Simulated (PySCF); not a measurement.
HSi, charge +1, singlet, at a GFN2-xTB geometry (a state made from the parent by changing its charge). Base run: CCSD(T)/3-21G run with PySCF.

The PySCF input:
```python
from pyscf import gto, scf, cc

mol = gto.M(
    atom='''
Si   -0.00000000   -0.00000000   -0.10010527
H     0.00000000    0.00000000    1.40147376
''',
    basis='3-21g',
    charge=1,
    verbose=5,
)

mf = scf.RHF(mol)
mf.kernel()

mycc = cc.CCSD(mf)
mycc.kernel()
et = mycc.ccsd_t()
print('E(CCSD(T)) = %.10f' % (mycc.e_tot + et))
```

The base run was repeated with changes; each row names its change, and settings that it needs were set with it.

| change | ΔE vs base (mEh) | MP2 correlation (Eh) | CC correlation without the perturbative part (Eh) | basis functions |
|---|---|---|---|---|
| base | 0.000 | -0.03886 | -0.05707 | 15 |
| method = mp2 | 18.672 | -0.03886 | - | 15 |
| cart = on | 0.000 | -0.03886 | -0.05707 | 15 |
| cc.diis_space = 3 | 0.000 | -0.03886 | -0.05707 | 15 |
| frozen = 6 | 38.890 | -0.01168 | -0.01864 | 15 |
| method = ccsd | 0.455 | -0.03886 | -0.05707 | 15 |
| cc.conv_tol = 1e-5 | 0.000 | -0.03886 | -0.05707 | 15 |
| method = cisd | 1.875 | - | - | 15 |
| cc.iterative_damping = 0.8 | 0.000 | -0.03886 | -0.05707 | 15 |
| cc.level_shift = 0.2 | 0.000 | -0.03886 | -0.05707 | 15 |
